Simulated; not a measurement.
Species: Rg0.5+. Configuration: [Rn] 5f14 6d10 7s(up 0.25, down 0.25) (fractional occupations, a model configuration). All-electron calculation, scalar-relativistic Kohn-Sham, SCAN, spin-polarised, spherical densities, finite nucleus; meta-GGA in the generalised Kohn-Sham scheme; Fermi nuclear charge, rms radius 6.05 fm (estimated from 0.836 A^(1/3) + 0.57 fm). Program: a radial shooting solver on a logarithmic mesh with Libxc functionals.

Local quantities along the radius. ELF = 1/(1 + alpha^2) is the electron localisation function; alpha = (tau - tau_W)/tau_unif compares the Pauli kinetic energy density with that of the uniform gas (summed over spins); 4 pi r^2 rho is in e/bohr. tau is taken from the large components.

r (bohr)     ELF    alpha  4 pi r^2 rho
0.0004509  1.000  0.01035         27.63
0.0005249  1.000  0.01132         32.80
0.000616   1.000  0.01254         39.11
0.0007172  1.000  0.01392         46.01
0.0008416  1.000  0.01568         54.30
0.0009797  1.000  0.01772         63.20
0.001141   1.000  0.02023         73.11
0.001338   0.999  0.02355         84.59
0.001558   0.999  0.02757         96.39
0.001829   0.999  0.03307         109.5
0.002129   0.998  0.04000         122.4
0.002498   0.998  0.04987         135.8
0.002908   0.996  0.06288         147.9
0.003386   0.993  0.08121         158.6
0.003973   0.988   0.1094         167.5
0.004625   0.978   0.1495         172.9
0.005428   0.956   0.2144         174.8
0.006319   0.912   0.3102         172.7
0.007356   0.827   0.4571         167.2
0.008633   0.680   0.6859         159.1
0.01005    0.514   0.9727         151.5
0.01179    0.382    1.273         146.4
0.01373    0.334    1.412         147.6
0.01598    0.366    1.315         156.8
0.01876    0.476    1.048         175.0
0.02184    0.612   0.7970         197.4
0.02562    0.717   0.6277         219.4
0.02983    0.755   0.5692         231.3
0.03501    0.722   0.6209         228.7
0.04075    0.607   0.8054         212.9
0.04744    0.442    1.123         193.5
0.05568    0.349    1.367         183.2
0.06481    0.402    1.220         191.8
0.07606    0.564   0.8799         214.5
0.08855    0.680   0.6855         230.5
0.1031     0.681   0.6843         223.2
0.121      0.535   0.9328         191.8
0.1408     0.363    1.326         162.9
0.1653     0.372    1.298         157.7
0.1924     0.555   0.8948         172.6
0.2258     0.695   0.6617         178.4
0.2628     0.676   0.6921         153.7
0.306      0.489    1.023         111.2
0.3591     0.296    1.542         78.74
0.418      0.378    1.282         71.44
0.4906     0.602   0.8123         74.41
0.5711     0.654   0.7269         70.23
0.6648     0.574   0.8617         56.68
0.7802     0.459    1.085         41.09
0.9083     0.433    1.144         30.55
1.066      0.493    1.014         23.36
1.241      0.558   0.8896         18.13
1.445      0.563   0.8810         13.46
1.695      0.508   0.9833         9.243
1.973      0.438    1.132         6.128
2.316      0.359    1.337         3.726
2.696      0.263    1.673         2.124
3.164      0.159    2.301         1.041
3.683      0.078    3.444        0.4597
4.288      0.029    5.809        0.1725
5.032      0.007    11.70       0.04995
5.858      0.001    26.73       0.01226
6.874      0.000    77.28      0.002127
8.003      0.000    260.4     0.0002995

On this mesh the ELF has minima near r = 0.014, 0.056, 0.14, 0.36, 0.91 bohr, which separate the shells, and maxima near 0.030 (0.76), 0.10 (0.68), 0.23 (0.70), 0.57 (0.65), 1.4 (0.56).

Cost: the calculation behind this took 0.44 s of wall time on one thread of Arm Neoverse N1. The host was shared with other jobs.
